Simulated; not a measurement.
Results of a calculation; reference values are marked as such.
Task: Coulomb parameter of the 4d shell of the palladium ion Pd3+ in the model configuration [Kr] 4d6 5s1, as a second difference U = [E(n + 0.25) + E(n - 0.25) - 2 E(n)] / (0.25)^2 with all orbitals relaxed. "Bare": the charge of the atom changes with n. "Screened": the 5s shell takes up the change at fixed total charge, which measures U(4d,4d) + U(5s,5s) - 2 U(4d,5s). Code: a radial shooting solver on a logarithmic mesh with Libxc functionals. Model: scalar-relativistic Kohn-Sham, PBE, spin-unpolarised, spherical densities, point nucleus. Estimate both.

Result: U(bare) = 15.350 eV, U(screened by 5s) = 2.390 eV, against the Slater integral F0(4d,4d) = 19.380 eV with frozen orbitals.

Run times: 5 timed runs behind this took 0.15 to 0.16 s of wall time each (median 0.15 s), on one thread (processor not recorded).
